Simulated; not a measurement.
Reactions of C2H9AlSi (`C[SiH](C)[AlH2]`).

Isolated molecules relaxed with PBE0-D4/def2-TZVP; ΔE leaves out vibrations. CCSD(T)/CBS is the MP2 limit (def2-TZVPP, def2-QZVPP) plus CCSD(T) − MP2 in def2-TZVPP, frozen cores. This one scheme is used for every species. Functionals use def2-TZVPP. def2 core potentials past Kr. For Sb outer-core shells are correlated without core-valence functions, which leaves a few kJ/mol of doubt a bond. Each species was taken in one conformer, which may not be the lowest. Close contacts that the SMILES don't draw, and that count in the energies: H···Al 1.86 Å in `N[SiH2]B[CH2][AlH2]`; H···Al 2.00 Å in `C[SiH]([AlH2])N[SiH3]`.

```tsv
reaction	PBE-D4 (kJ/mol)	ωB97X-V (kJ/mol)	MP2/CBS(def2) (kJ/mol)	ωB97M-V (kJ/mol)
`C[SiH](C)[AlH2]` + silanol → `C[SiH]([AlH2])O[SiH3]` + CH₄	-101	-112	-114	-111
`C[SiH](C)[AlH2]` + `S[SiH2]Cl` → `C[SiH](C)S[SiH2]Cl` + `[AlH3]`	-72	-83	-100	-90
`C[SiH](C)[AlH2]` + `CN(C)CCCN` → `NCC[CH2][AlH2]` + `CN(C)[SiH](C)C`	-85	-92	-107	-105
`C[SiH](C)[AlH2]` + stibine → `C[SiH]([AlH2])[SbH2]` + CH₄	-87	-63	-88	-69
`C[SiH](C)[AlH2]` + `CB[SiH2]N` → `N[SiH2]B[CH2][AlH2]` + `C[SiH2]C`	-87	-74	-92	-91
`C[SiH](C)[AlH2]` → `[CH3][AlH2]` + `C[SiH]`	237	236	238	215
`C[SiH](C)[AlH2]` + H₂ → `C[SiH2]C` + `[AlH3]`	-10	-29	-27	-33
`C[SiH](C)[AlH2]` + HCl → `C[SiH]([AlH2])Cl` + CH₄	-108	-112	-116	-112
`C[SiH](C)[AlH2]` + `N[SiH3]` → `C[SiH]([AlH2])N[SiH3]` + CH₄	-83	-81	-85	-84
`C[SiH](C)[AlH2]` + `CB(Cl)CF` → `C[Si](C)(F)[AlH2]` + `CB(C)Cl`	-222	-229	-251	-234
```

Problem. Give the CCSD(T)/CBS values in the same order. (Best estimate.)

Solution. The calculation gave: -113, -85, -96, -79, -82, 226, -25, -111, -83, -240 kJ/mol.

Largest T1 diagnostic: 0.014, for `[SbH3]`.

Wall-clock times of runs on species here (2 to 21 atoms): PBE0-D4/def2-TZVPP single point (25 runs), 0.05 to 14 s each on 2 to 4 threads, plus one NVIDIA H100 GPU for 4 of the runs; PBE0-D4/def2-TZVP vibrational analysis (18 runs), 0.15 s to 4 min each on 2 to 4 threads. They ran on various AMD EPYC, Arm Neoverse and Intel Xeon processors (where recorded). Some hosts and some GPUs were shared with other jobs. The program was a development build.
